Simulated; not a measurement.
Cu(CO)Me (C2H3CuO), relaxed as a singlet with RKS PBE-D4/def2-SVP, starting from the GFN2-xTB geometry. Force threshold 0.02 eV/Å.

Start:

```xyz
7

Cu    0.279    0.331    0.519
C     1.307    1.477    1.398
O     1.963    2.213    1.969
C    -0.715   -0.808   -0.765
H    -0.891   -0.370   -1.751
H    -1.715   -1.075   -0.397
H    -0.228   -1.768   -0.974
```

**Question.** Estimate the energy that the relaxation releases and the steps that it takes.

**Answer.** 0.11 eV, in 5 steps; 4.9 s on 4 threads of Arm Neoverse V1 on a shared host. No frequencies were taken in this run, so the end may be a saddle point.

**Question.** Does the start keep its bonding?

**Answer.** By distances, no bond broke or formed. The bond that changes most is Cu1–C4, from 1.98 to 1.92 Å (atoms count from 1).

**Question.** Predict the relaxed structure.

**Answer.** 
```xyz
7

Cu    0.309    0.349    0.357
C     1.298    1.469    1.398
O     1.933    2.186    2.032
C    -0.721   -0.816   -0.767
H    -0.905   -0.361   -1.765
H    -1.712   -1.044   -0.319
H    -0.202   -1.784   -0.936
```
Bond lengths: 2 × C–Cu 1.82 to 1.92 Å; 1 × C–O 1.15 Å; 3 × C–H 1.11 Å.
